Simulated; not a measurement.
Calculated with an electronic-structure code (gas phase, PBE0-D4/def2-TZVP geometries, no zero-point term in ΔE). CBS: MP2 limit from def2 TZ/QZ plus the TZ coupled-cluster correction, frozen cores. This one scheme is used for every species. DFT in def2-TZVPP. B3LYP here is the variant with VWN-RPA as its local correlation; programs differ in this. One conformer a species, not always the lowest.

`C[SiH2]B(F)Cl` + `NO` → `NB(F)Cl` + `C[SiH2]O`  (formal exchange of groups at a B–Si bond)

```csv
level,ΔE (kcal/mol),difference from CCSD(T)/CBS
PBE-D4,-102.7,8.7
r2SCAN-D4,-110.2,1.2
B3LYP-D4,-109.1,2.3
ωB97X-V,-107.9,3.5
B2PLYP,-112.1,-0.7
r2SCAN,-110.4,1.0
PBE0,-107.5,3.9
B3LYP,-109.7,1.7
HF/def2-TZVPP,-117.5,-6.1
SCS-MP2/def2-TZVPP,-113.7,-2.3
CCSD(T)/def2-TZVPP,-110.3,1.1
HF/def2-QZVPP,-118.0,-6.6
MP2/def2-QZVPP,-116.5,-5.1
SCS-MP2/def2-QZVPP,-114.6,-3.2
HF/CBS(def2),-118.1,-6.7
MP2/CBS(def2),-116.8,-5.4
CCSD(T)/CBS,-111.4,0
```

Largest T1 diagnostic among the species: 0.013.

From PBE to PBE0 (25 % exact exchange), in def2-TZVPP and without D4, ΔE moves by −4.4 kcal/mol. In def2-TZVPP, CCSD(T) changes the Hartree–Fock value by +7.2 kcal/mol (the triples alone add +1.3 kcal/mol) and MP2 changes it by +1.7 kcal/mol.

CCSD(T)/CBS has its own doubt, a few kJ/mol and more with outer-core shells, so smaller differences from it don't rank the levels.

Wall-clock times of runs on species here (5 to 10 atoms): PBE-D4/def2-TZVPP single point (4 runs), 0.66 to 4.2 s each on 2 to 4 threads; PBE0-D4/def2-TZVP vibrational analysis (3 runs), 9 s to 2.1 min each on 2 threads. They ran on AMD EPYC 7R13 or Arm Neoverse V1 (where recorded). Some hosts were shared, so the times are rough. The program was a development build.
